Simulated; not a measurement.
Species: Fm LXXX. Configuration: [Ar] 3d3. Calculated with a radial shooting solver on a logarithmic mesh with Libxc functionals: scalar-relativistic Kohn-Sham, PBE, spin-polarised, spherical densities, finite nucleus; open shells are filled with parallel spins first (spin-orbit coupling, left out, can overturn this in heavy ions); Fermi nuclear charge, rms radius 5.89 fm (estimated from 0.836 A^(1/3) + 0.57 fm).

Normalised radial functions P(r) = r R(r), r in bohr:

r,3s up,3p up,3p down
0.0007065,0.6234,0.0181,0.0181
0.0007966,0.6696,0.0219,0.0219
0.000891,0.7147,0.0261,0.0261
0.001005,0.7650,0.0315,0.0314
0.001124,0.8134,0.0375,0.0375
0.001267,0.8668,0.0453,0.0452
0.001417,0.9174,0.0539,0.0538
0.001598,0.9720,0.0649,0.0648
0.001787,1.0226,0.0772,0.0771
0.002015,1.0756,0.0930,0.0928
0.002254,1.1228,0.1104,0.1102
0.002541,1.1696,0.1327,0.1325
0.002842,1.2082,0.1574,0.1571
0.003205,1.2423,0.1886,0.1883
0.003585,1.2651,0.2231,0.2226
0.004042,1.2775,0.2665,0.2659
0.004521,1.2751,0.3139,0.3133
0.005097,1.2543,0.3732,0.3725
0.005701,1.2148,0.4373,0.4365
0.006428,1.1473,0.5165,0.5155
0.00719,1.0577,0.6009,0.5997
0.008106,0.9298,0.7033,0.7019
0.009067,0.7782,0.8102,0.8087
0.01022,0.5795,0.9367,0.9349
0.01143,0.3599,1.0650,1.0629
0.01289,0.0897,1.2109,1.2086
0.01442,-0.1909,1.3520,1.3493
0.01626,-0.5143,1.5028,1.4998
0.01819,-0.8267,1.6365,1.6332
0.0205,-1.1565,1.7622,1.7586
0.02293,-1.4407,1.8521,1.8481
0.02586,-1.6951,1.9042,1.9000
0.02892,-1.8601,1.8966,1.8923
0.03261,-1.9301,1.8113,1.8069
0.03648,-1.8710,1.6448,1.6405
0.04113,-1.6532,1.3606,1.3565
0.046,-1.2961,0.9908,0.9871
0.05186,-0.7538,0.4856,0.4827
0.05801,-0.1209,-0.0733,-0.0753
0.06541,0.6470,-0.7354,-0.7361
0.07316,1.3874,-1.3713,-1.3706
0.08249,2.1267,-2.0146,-2.0126
0.09226,2.6907,-2.5221,-2.5193
0.104,3.0880,-2.9063,-2.9035
0.1164,3.2238,-3.0751,-3.0730
0.1312,3.1092,-3.0332,-3.0325
0.1467,2.7906,-2.7987,-2.7994
0.1654,2.2923,-2.3840,-2.3862
0.1851,1.7629,-1.9084,-1.9117
0.2086,1.2156,-1.3828,-1.3867
0.2334,0.7842,-0.9404,-0.9442
0.2631,0.4403,-0.5629,-0.5659
0.2943,0.2300,-0.3144,-0.3165
0.3318,0.1005,-0.1488,-0.1501
0.3712,0.0404,-0.0652,-0.0658
0.4185,0.0130,-0.0231,-0.0233
0.4681,0.0038,-0.0075,-0.0076
0.5278,0.0008,-0.0018,-0.0019
0.5903,0.0002,-0.0004,-0.0004
0.6656,0.0000,-0.0001,-0.0001
0.7444,0.0000,0.0000,0.0000

3s up: eigenvalue -13135.2 eV, 2 radial nodes at r = 0.0134, 0.0592 bohr, <r> = 0.125 bohr, 90 % of the charge inside 0.183 bohr. 3p up: eigenvalue -11613.2 eV, 1 radial node at r = 0.0572 bohr, <r> = 0.129 bohr, 90 % of the charge inside 0.192 bohr. 3p down: eigenvalue -11586.2 eV, 1 radial node at r = 0.0572 bohr, <r> = 0.129 bohr, 90 % of the charge inside 0.192 bohr.

The run behind this took 0.15 s (wall time) on one thread (processor not recorded).
